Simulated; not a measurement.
One elementary step

Start structure (CH6Cl3Si2, doublet), relaxed at PBE0-D4/def2-TZVP:

```csv
atom,x (Å),y (Å),z (Å)
H1,-0.7981,-0.7254,0.8859
Si2,-0.0641,-1.5984,-0.0818
C3,0.4201,-0.6325,-1.6046
Si4,-0.5506,1.8374,1.7600
Cl5,1.4672,1.5533,1.5541
Cl6,-0.8669,3.3487,3.1033
Cl7,-1.3342,2.3873,-0.0485
H8,1.1300,-2.1377,0.6208
H9,-0.9639,-2.7311,-0.4297
H10,-0.4630,-0.2279,-2.1035
H11,1.0748,0.2013,-1.3434
H12,0.9488,-1.2749,-2.3127
```

The step: SiCl₃ ([Cl][Si]([Cl])[Cl]) + CH₆Si ([CH3][SiH3]) → SiHCl₃ ([Cl][SiH]([Cl])[Cl]) + CH₅Si ([CH3][SiH2]); bonds formed: H1–Si4; bonds broken: H1–Si2. Computed with an electronic-structure code (basis: def2-TZVPP and def2-QZVPP); correlated methods freeze the cores; orbitals are unrestricted. Extrapolation: Hartree–Fock as exp(−7.88 √X), correlation as X^−2.97. Energies below are by CCSD(T) at an estimated basis limit (MP2 extrapolated from triple and quadruple zeta, plus CCSD(T) − MP2 in triple zeta).

Problem. What are the electronic barrier and the energy of the step, from the start structure to the end structure? (Judge from chemistry; the value comes from the calculation.)

Solution. The calculation gives: Barrier 0.442 eV; step energy 0.005 eV (uphill); reverse barrier, their difference, 0.437 eV. Barrier and step energy count from the start structure, the reverse barrier from the end structure.

The saddle point: One imaginary mode of 632i cm⁻¹.
```
  pair  start (Å)  saddle (Å)  end (Å)
H1–Si4       2.72        1.68     1.47
H1–Si2       1.50        1.85     3.40
```

Zero-point energy (harmonic, PBE0-D4): ZPE is 1.812 eV at the start and 1.689 eV at the saddle, so the barrier goes from 0.442 to 0.319 eV.

The T1 diagnostic stays at or below 0.012. ⟨S²⟩ of the unrestricted Hartree–Fock references: 0.75 to 0.78 (a pure state has 0.75).

Radical steps of this kind take place in plasma deposition and etching.

Labels in which every atom is bracketed show which atoms are joined, not bond orders.

For scale, one of the runs: CCSD(T)/def2-TZVPP, 325 basis functions, launched by `dft run in.yaml --threads 4 --pin off --events-out ev --progress --plain --max-ram 66560MiB --backend cuda --devices 0, --max-vram 37GiB`. The run took 22 s on 4 CPU threads of an AMD EPYC 7R13 and a share of one NVIDIA H100 (shared host), with 0.86 GiB of host memory at its peak.
